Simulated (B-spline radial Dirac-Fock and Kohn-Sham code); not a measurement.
# Ionisation of each subshell: Np⁸⁹⁺

System: Np⁸⁹⁺ in the configuration [He] 2s2; nuclear rms radius 5.7436 fm (A = 237).

The run's input, task.json:

```json
{"items": [{
  "Z": 93,
  "q": 89,
  "cfg": [[1, 0, 2], [2, 0, 2]],
  "A": 237,
  "rrms": 5.7436,
  "do": ["binding"]
}]}
```

Run with: `python xray_run.py task.json out`

Level of theory: multi-electron Dirac-Fock with separately optimised hole states, Breit and Lamb-shift corrections added in first order; a radial finite-basis atomic code. Correlation energy is missing from these numbers. Energies are counted from the vacuum level.

All terms are in eV, carry their sign (relaxation lowers the binding energy) and add up to the binding energy; ⟨r⟩ is the mean radius of the orbital in the initial state.

```csv
subshell,−ε (Koopmans),relaxation,Gaunt,retardation,self-energy,vacuum polarisation,binding energy,⟨r⟩ (bohr)
1s,132253.1,-7.34,-380.69,4.34,-361.67,91.62,131599.4,0.013
2s,33345.3,-0.44,-48.72,4.37,-64.64,15.70,33251.5,0.054
```

For the deepest level, K (1s), the Breit terms make up -0.286 % of the binding energy, QED -0.205 % and orbital relaxation -0.006 %.

Going to the tabulated ground configuration of the next ion removes an electron from L1 (2s), computed at 33251.5 eV. NIST lists 33300 ± 300 eV as the ionisation energy of this species (theoretical), +48.48 eV from the computed value, within the stated uncertainty.
